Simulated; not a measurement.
Reactions of `C[NH][Ti]([F])([F])[F]`.

Isolated molecules relaxed with PBE0-D4/def2-TZVP; ΔE leaves out vibrations. CBS: MP2 limit from def2 TZ/QZ plus the TZ coupled-cluster correction, frozen cores. This one scheme is used for every species. For Br, Ti outer-core shells are correlated without core-valence functions, which leaves a few kJ/mol of doubt a bond. Scalar relativity is left out up to krypton. Each species was taken in one conformer, which may not be the lowest.

| reaction | CCSD(T)/CBS(def2) (eV) |
| --- | --- |
| `C[NH][Ti]([F])([F])[F]` + `[NH2][AlH][OH]` → `C[O][AlH][NH2]` + `[NH2][Ti]([F])([F])[F]` | ? |
| `C[NH][Ti]([F])([F])[F]` + `CN[SiH2][SiH2]N` → `C[NH][Ti]([F])([F])[NH]C` + `N[SiH2][SiH2]F` | ? |
| `C[NH][Ti]([F])([F])[F]` + `OC1(O)C=N1` → `[OH][Ti]([F])([F])[F]` + `CNC1(O)C=N1` | -0.55 |
| `C[NH][Ti]([F])([F])[F]` + `OCC(F)(F)F` → `FC(F)(F)C[O][Ti]([F])([F])[F]` + CH₃NH₂ | -0.46 |
| `C[NH][Ti]([F])([F])[F]` + HBr → `[F][Ti]([F])([F])[Br]` + CH₃NH₂ | -0.57 |
| `C[NH][Ti]([F])([F])[F]` + `NCS` → `[F][Ti]([F])([F])[SH]` + `CNCN` | -0.06 |

Fill in the missing values. (Estimate.)

The program gave: `C[NH][Ti]([F])([F])[F]` + `[NH2][AlH][OH]` → `C[O][AlH][NH2]` + `[NH2][Ti]([F])([F])[F]`: +0.37 eV; `C[NH][Ti]([F])([F])[F]` + `CN[SiH2][SiH2]N` → `C[NH][Ti]([F])([F])[NH]C` + `N[SiH2][SiH2]F`: +0.06 eV.

Largest T1 diagnostic: 0.025, for `[F][Ti]([F])([F])[SH]`.

Wall-clock times of runs on species here: PBE0-D4/def2-TZVP vibrational analysis (15 runs), 3.5 s to 3.7 min each. They ran on 2 to 4 threads of various AMD EPYC, Arm Neoverse and Intel Xeon processors (where recorded), plus one NVIDIA H100 GPU for 2 of the runs. Some shared hosts and GPUs; development build.
